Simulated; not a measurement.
La IV, 54 electrons, occupied as [Xe]. Calculated with a radial shooting solver on a logarithmic mesh with Libxc functionals: scalar-relativistic Kohn-Sham, r2SCAN, spin-unpolarised, spherical densities, finite nucleus; meta-GGA in the generalised Kohn-Sham scheme; Fermi nuclear charge, rms radius 4.855 fm.

Normalised radial functions P(r) = r R(r), r in bohr:

r              3p       4s       5s
0.003064   0.0253   0.1911   0.0804
0.004681   0.0526   0.2527   0.1064
0.007097   0.1062   0.3126   0.1315
0.01076    0.2088   0.3477   0.1462
0.01631    0.3906   0.3135   0.1317
0.02472    0.6731   0.1524   0.0636
0.03747    1.0117  -0.1577  -0.0671
0.0568     1.1925  -0.4917  -0.2070
0.0868     0.7850  -0.4929  -0.2041
0.1316    -0.4406   0.1271   0.0617
0.1995    -1.7932   0.8165   0.3404
0.3024    -1.9386   0.3403   0.0919
0.4583    -0.9230  -1.0554  -0.4675
0.6948    -0.1731  -1.3849  -0.2249
1.053     -0.0092  -0.5677   0.6874
1.609     -0.0001  -0.0739   0.9074
2.44      0.0000  -0.0025   0.3926
3.698     0.0000  0.0000   0.0561
5.606     0.0000  0.0000   0.0017

3p: eigenvalue -1148.7 eV, 1 radial node at r = 0.116 bohr, <r> = 0.283 bohr, 90 % of the charge inside 0.424 bohr. 4s: eigenvalue -295.31 eV, 3 radial nodes at r = 0.0310, 0.123, 0.336 bohr, <r> = 0.654 bohr, 90 % of the charge inside 0.939 bohr. 5s: eigenvalue -62.612 eV, 4 radial nodes at r = 0.0309, 0.122, 0.323, 0.773 bohr, <r> = 1.55 bohr, 90 % of the charge inside 2.22 bohr.

Cost: the calculation behind this took 0.08 s of wall time on one thread (processor not recorded).
